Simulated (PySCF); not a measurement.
C$_{4}$H$_{12}$AlNO, singlet, at a GFN2-xTB geometry (such geometries of metal compounds can be far from the true shape), atoms displaced at random by about 0.03 Å a coordinate; PBE/STO-3G, gradient by finite differences in PySCF.

Input for PySCF:
```python
from pyscf import gto, scf, dft

mol = gto.Mole()
mol.atom = '''
    Al   -0.93806479    0.05319597   -0.18684944
    H    -1.89996854   -1.16893509    0.08587270
    N     0.62824323    0.23978450    0.38248044
    C     1.57984819   -0.56280626    1.25948610
    C     0.75465239   -1.78296505    1.77149411
    C     2.77513591   -1.03829023    0.43843549
    H     1.17944777    1.12885102    0.08644077
    H     1.86142815   -0.00913791    2.08587590
    H     1.32633360   -2.38772523    2.40941090
    H    -0.15929419   -1.39911118    2.30423687
    H     0.43075646   -2.30349593    0.92486530
    H     3.43427075   -1.62281920    1.08207060
    H     2.46403318   -1.58763196   -0.37410151
    H     3.31619437   -0.17756242    0.07942515
    O    -1.64865240    1.09625420   -1.23717820
    C    -2.28807644    2.03733760   -2.09140516
    H    -1.81803745    2.05260678   -3.02325470
    H    -3.30458572    1.83803167   -2.19615586
    H    -2.13668541    3.08257041   -1.67176352
'''
mol.basis = 'sto-3g'
mol.verbose = 4
mol.build()

mf = dft.RKS(mol)
mf.xc = 'pbe'
mf.conv_tol = 1e-11
mf.kernel()
scan, done = mf.as_scanner(), []
scan.scf_summary = {}
def energy(d):
    c = mol.atom_coords()
    c[16, 2] += d
    e = scan(mol.set_geom_(c, unit='Bohr', inplace=False))
    done.append(scan.converged)
    return e
h = 0.05
fd = (energy(h) - energy(-h)) / (2 * h)
print('dE/dx =', fd)
```

Question: Predict the main parts of the log of this PySCF run.

Answer: 
```
PySCF version 2.14.0

[INPUT] verbose = 4
[INPUT] num. atoms = 19
[INPUT] num. electrons = 64
[INPUT] charge = 0
[INPUT] spin (= nelec alpha-beta = 2S) = 0
[INPUT] symmetry False subgroup None
[INPUT] Mole.unit = angstrom
[INPUT] Symbol           X                Y                Z      unit          X                Y                Z       unit  Magmom
[...]
nuclear repulsion = 367.451219854505
number of shells = 35
number of NR pGTOs = 153
number of NR cGTOs = 51
basis = sto-3g
ecp = {}

******** <class 'pyscf.dft.rks.RKS'> ********
method = RKS
initial guess = minao
damping factor = 0
level_shift factor = 0
DIIS = <class 'pyscf.scf.diis.CDIIS'>
diis_start_cycle = 1
diis_space = 8
diis_damp = 0
SCF conv_tol = 1e-11
SCF conv_tol_grad = None
SCF max_cycles = 50
direct_scf = True
direct_scf_tol = 1e-13
XC library pyscf.dft.libxc version 7.1.2
    S. Lehtola, C. Steigemann, M. J. T. Oliveira, and M. A. L. Marques,  SoftwareX 7, 1–5 (2018)
XC functionals = pbe
    J. P. Perdew, K. Burke, and M. Ernzerhof,  Phys. Rev. Lett. 77, 3865 (1996)
    J. P. Perdew, K. Burke, and M. Ernzerhof,  Phys. Rev. Lett. 78, 1396 (1997)
    J. P. Perdew, K. Burke, and M. Ernzerhof,  Phys. Rev. Lett. 77, 3865 (1996)
    J. P. Perdew, K. Burke, and M. Ernzerhof,  Phys. Rev. Lett. 78, 1396 (1997)
radial grids:
    Treutler-Ahlrichs [JCP 102, 346 (1995); DOI:10.1063/1.469408] (M4) radial grids

becke partition: Becke, JCP 88, 2547 (1988); DOI:10.1063/1.454033
pruning grids: <function nwchem_prune>
grids dens level: 3
symmetrized grids: False
atomic radii adjust function: <function treutler_atomic_radii_adjust>
small_rho_cutoff = 0
Set gradient conv threshold to 3.16228e-06
Initial guess from minao.
tot grids = 221336
init E= -525.24983501125
[...]
cycle= 1 E= -524.715459627879  delta_E= 0.534  |g|= 0.832  |ddm|= 5.25
[...]
cycle= 2 E= -524.054010237693  delta_E= 0.661  |g|= 1.78  |ddm|= 3.28
[...]
cycle= 3 E= -524.923454796537  delta_E= -0.869  |g|= 0.309  |ddm|=  2.3
[...]
cycle= 4 E= -524.949807390298  delta_E= -0.0264  |g|= 0.121  |ddm|= 0.598
[...]
cycle= 5 E= -524.954350259292  delta_E= -0.00454  |g|= 0.0239  |ddm|= 0.191
[...]
cycle= 6 E= -524.954556068491  delta_E= -0.000206  |g|= 0.00423  |ddm|= 0.0381
[...]
cycle= 7 E= -524.954562645268  delta_E= -6.58e-06  |g|= 0.000864  |ddm|= 0.00748
[...]
cycle= 8 E= -524.954562887261  delta_E= -2.42e-07  |g|= 0.000267  |ddm|= 0.0015
[...]
cycle= 9 E= -524.954562908698  delta_E= -2.14e-08  |g|= 5.64e-05  |ddm|= 0.000407
[...]
cycle= 10 E= -524.95456290989  delta_E= -1.19e-09  |g|= 1.03e-05  |ddm|= 0.000112
[...]
cycle= 11 E= -524.954562909928  delta_E= -3.84e-11  |g|= 2.02e-06  |ddm|= 2.07e-05
[...]
cycle= 12 E= -524.954562909929  delta_E= -1.14e-12  |g|= 3.67e-07  |ddm|= 4.45e-06
[...]
Extra cycle  E= -524.954562909931  delta_E= -1.71e-12  |g|= 3.65e-07  |ddm|= 1.39e-06
converged SCF energy = -524.954562909931
Create scanner for <class 'pyscf.dft.rks.RKS'>

WARN: Mole.unit (angstrom) is changed to Bohr

New geometry
   1 Al    -0.938064790000   0.053195970000  -0.186849440000 AA   -1.772685540198   0.100525814231  -0.353094268128 Bohr
   2 H     -1.899968540000  -1.168935090000   0.085872700000 AA   -3.590420185890  -2.208967177494   0.162275884577 Bohr
   3 N      0.628243230000   0.239784500000   0.382480440000 AA    1.187207644312   0.453127033916   0.722783279603 Bohr
   4 C      1.579848190000  -0.562806260000   1.259486100000 AA    2.985480397490  -1.063549692591   2.380083786697 Bohr
   5 C      0.754652390000  -1.782965050000   1.771494110000 AA    1.426086336348  -3.369315634171   3.347638699180 Bohr
   6 C      2.775135910000  -1.038290230000   0.438435490000 AA    5.244246828346  -1.962084172512   0.828522999389 Bohr
   7 H      1.179447770000   1.128851020000   0.086440770000 AA    2.228833263529   2.133219263236   0.163349381297 Bohr
   8 H      1.861428150000  -0.009137910000   2.085875900000 AA    3.517589404056  -0.017268147251   3.941734180831 Bohr
   9 H      1.326333600000  -2.387725230000   2.409410900000 AA    2.506407253808  -4.512146745414   4.553126722542 Bohr
  10 H     -0.159294190000  -1.399111180000   2.304236870000 AA   -0.301022392334  -2.643936948017   4.354376610425 Bohr
  11 H      0.430756460000  -2.303495930000   0.924865300000 AA    0.814011735787  -4.352976436750   1.747742119114 Bohr
  12 H      3.434270750000  -1.622819200000   1.082070600000 AA    6.489831155105  -3.066683837686   2.044817081444 Bohr
  13 H      2.464033180000  -1.587631960000  -0.374101510000 AA    4.656347872041  -3.000189591006  -0.706949396686 Bohr
  14 H      3.316194370000  -0.177562420000   0.079425150000 AA    6.266699135125  -0.335544343815   0.150091780902 Bohr
  15 O     -1.648652400000   1.096254200000  -1.237178200000 AA   -3.115501510607   2.071620200904  -2.337927965282 Bohr
  16 C     -2.288076440000   2.037337600000  -2.091405160000 AA   -4.323837823670   3.850010087279  -3.952182967902 Bohr
  17 H     -1.818037450000   2.052606780000  -2.996795839454 AA   -3.435592864703   3.878864655625  -5.663123387804 Bohr
  18 H     -3.304585720000   1.838031670000  -2.196155860000 AA   -6.244761965949   3.473376464577  -4.150133102259 Bohr
  19 H     -2.136685410000   3.082570410000  -1.671763520000 AA   -4.037750239254   5.825213834588  -3.159175197839 Bohr

******** <class 'pyscf.scf.hf.RKS_Scanner'> ********
method = RKS_Scanner
initial guess = minao
damping factor = 0
level_shift factor = 0
DIIS = <class 'pyscf.scf.diis.CDIIS'>
diis_start_cycle = 1
diis_space = 8
diis_damp = 0
SCF conv_tol = 1e-11
SCF conv_tol_grad = None
SCF max_cycles = 50
direct_scf = True
direct_scf_tol = 1e-13
XC library pyscf.dft.libxc version 7.1.2
    S. Lehtola, C. Steigemann, M. J. T. Oliveira, and M. A. L. Marques,  SoftwareX 7, 1–5 (2018)
XC functionals = pbe
    J. P. Perdew, K. Burke, and M. Ernzerhof,  Phys. Rev. Lett. 77, 3865 (1996)
    J. P. Perdew, K. Burke, and M. Ernzerhof,  Phys. Rev. Lett. 78, 1396 (1997)
    J. P. Perdew, K. Burke, and M. Ernzerhof,  Phys. Rev. Lett. 77, 3865 (1996)
    J. P. Perdew, K. Burke, and M. Ernzerhof,  Phys. Rev. Lett. 78, 1396 (1997)
radial grids:
    Treutler-Ahlrichs [JCP 102, 346 (1995); DOI:10.1063/1.469408] (M4) radial grids

becke partition: Becke, JCP 88, 2547 (1988); DOI:10.1063/1.454033
pruning grids: <function nwchem_prune>
grids dens level: 3
symmetrized grids: False
atomic radii adjust function: <function treutler_atomic_radii_adjust>
small_rho_cutoff = 0
Set gradient conv threshold to 3.16228e-06
tot grids = 221336
init E= -524.954981130486
[...]
cycle= 1 E= -524.950739908273  delta_E= 0.00424  |g|= 0.00638  |ddm|= 0.0326
[...]
cycle= 2 E= -524.950753096891  delta_E= -1.32e-05  |g|= 0.00431  |ddm|= 0.0204
[...]
cycle= 3 E= -524.950759191173  delta_E= -6.09e-06  |g|= 0.0014  |ddm|= 0.00756
[...]
cycle= 4 E= -524.950759765302  delta_E= -5.74e-07  |g|= 0.000236  |ddm|= 0.00199
[...]
cycle= 5 E= -524.950759783867  delta_E= -1.86e-08  |g|= 5.42e-05  |ddm|= 0.000434
[...]
cycle= 6 E= -524.950759784874  delta_E= -1.01e-09  |g|= 9.17e-06  |ddm|= 9.18e-05
[...]
cycle= 7 E= -524.9507597849  delta_E= -2.57e-11  |g|= 4.16e-06  |ddm|= 2.05e-05
[...]
cycle= 8 E= -524.950759784906  delta_E= -6.25e-12  |g|= 3.97e-07  |ddm|= 6.01e-06
[...]
Extra cycle  E= -524.950759784907  delta_E= -1.14e-12  |g|= 5.01e-07  |ddm|= 1.43e-06
converged SCF energy = -524.950759784907

WARN: Mole.unit (angstrom) is changed to Bohr

New geometry
   1 Al    -0.938064790000   0.053195970000  -0.186849440000 AA   -1.772685540198   0.100525814231  -0.353094268128 Bohr
   2 H     -1.899968540000  -1.168935090000   0.085872700000 AA   -3.590420185890  -2.208967177494   0.162275884577 Bohr
   3 N      0.628243230000   0.239784500000   0.382480440000 AA    1.187207644312   0.453127033916   0.722783279603 Bohr
   4 C      1.579848190000  -0.562806260000   1.259486100000 AA    2.985480397490  -1.063549692591   2.380083786697 Bohr
   5 C      0.754652390000  -1.782965050000   1.771494110000 AA    1.426086336348  -3.369315634171   3.347638699180 Bohr
   6 C      2.775135910000  -1.038290230000   0.438435490000 AA    5.244246828346  -1.962084172512   0.828522999389 Bohr
   7 H      1.179447770000   1.128851020000   0.086440770000 AA    2.228833263529   2.133219263236   0.163349381297 Bohr
   8 H      1.861428150000  -0.009137910000   2.085875900000 AA    3.517589404056  -0.017268147251   3.941734180831 Bohr
   9 H      1.326333600000  -2.387725230000   2.409410900000 AA    2.506407253808  -4.512146745414   4.553126722542 Bohr
  10 H     -0.159294190000  -1.399111180000   2.304236870000 AA   -0.301022392334  -2.643936948017   4.354376610425 Bohr
  11 H      0.430756460000  -2.303495930000   0.924865300000 AA    0.814011735787  -4.352976436750   1.747742119114 Bohr
  12 H      3.434270750000  -1.622819200000   1.082070600000 AA    6.489831155105  -3.066683837686   2.044817081444 Bohr
  13 H      2.464033180000  -1.587631960000  -0.374101510000 AA    4.656347872041  -3.000189591006  -0.706949396686 Bohr
  14 H      3.316194370000  -0.177562420000   0.079425150000 AA    6.266699135125  -0.335544343815   0.150091780902 Bohr
  15 O     -1.648652400000   1.096254200000  -1.237178200000 AA   -3.115501510607   2.071620200904  -2.337927965282 Bohr
  16 C     -2.288076440000   2.037337600000  -2.091405160000 AA   -4.323837823670   3.850010087279  -3.952182967902 Bohr
  17 H     -1.818037450000   2.052606780000  -3.049713560546 AA   -3.435592864703   3.878864655625  -5.763123387804 Bohr
  18 H     -3.304585720000   1.838031670000  -2.196155860000 AA   -6.244761965949   3.473376464577  -4.150133102259 Bohr
  19 H     -2.136685410000   3.082570410000  -1.671763520000 AA   -4.037750239254   5.825213834588  -3.159175197839 Bohr

******** <class 'pyscf.scf.hf.RKS_Scanner'> ********
method = RKS_Scanner
initial guess = minao
damping factor = 0
level_shift factor = 0
DIIS = <class 'pyscf.scf.diis.CDIIS'>
diis_start_cycle = 1
diis_space = 8
diis_damp = 0
SCF conv_tol = 1e-11
SCF conv_tol_grad = None
SCF max_cycles = 50
direct_scf = True
direct_scf_tol = 1e-13
XC library pyscf.dft.libxc version 7.1.2
    S. Lehtola, C. Steigemann, M. J. T. Oliveira, and M. A. L. Marques,  SoftwareX 7, 1–5 (2018)
XC functionals = pbe
    J. P. Perdew, K. Burke, and M. Ernzerhof,  Phys. Rev. Lett. 77, 3865 (1996)
    J. P. Perdew, K. Burke, and M. Ernzerhof,  Phys. Rev. Lett. 78, 1396 (1997)
    J. P. Perdew, K. Burke, and M. Ernzerhof,  Phys. Rev. Lett. 77, 3865 (1996)
    J. P. Perdew, K. Burke, and M. Ernzerhof,  Phys. Rev. Lett. 78, 1396 (1997)
radial grids:
    Treutler-Ahlrichs [JCP 102, 346 (1995); DOI:10.1063/1.469408] (M4) radial grids

becke partition: Becke, JCP 88, 2547 (1988); DOI:10.1063/1.454033
pruning grids: <function nwchem_prune>
grids dens level: 3
symmetrized grids: False
atomic radii adjust function: <function treutler_atomic_radii_adjust>
small_rho_cutoff = 0
Set gradient conv threshold to 3.16228e-06
tot grids = 221336
init E= -524.949660079567
[...]
cycle= 1 E= -524.957165658034  delta_E= -0.00751  |g|= 0.0132  |ddm|= 0.0677
[...]
cycle= 2 E= -524.957223939146  delta_E= -5.83e-05  |g|= 0.00902  |ddm|= 0.0437
[...]
cycle= 3 E= -524.957250703784  delta_E= -2.68e-05  |g|= 0.00304  |ddm|= 0.016
[...]
cycle= 4 E= -524.957253453087  delta_E= -2.75e-06  |g|= 0.00057  |ddm|= 0.00454
[...]
cycle= 5 E= -524.957253558421  delta_E= -1.05e-07  |g|= 0.000162  |ddm|= 0.0011
[...]
cycle= 6 E= -524.957253566783  delta_E= -8.36e-09  |g|= 6.11e-05  |ddm|= 0.000323
[...]
cycle= 7 E= -524.957253568  delta_E= -1.22e-09  |g|= 5.3e-06  |ddm|= 9.01e-05
[...]
cycle= 8 E= -524.957253568007  delta_E= -7.73e-12  |g|= 8.07e-07  |ddm|= 9.81e-06
[...]
Extra cycle  E= -524.957253568007  delta_E= 6.82e-13  |g|= 6.95e-07  |ddm|= 2.62e-06
converged SCF energy = -524.957253568007
dE/dx = 0.064937830998133
```
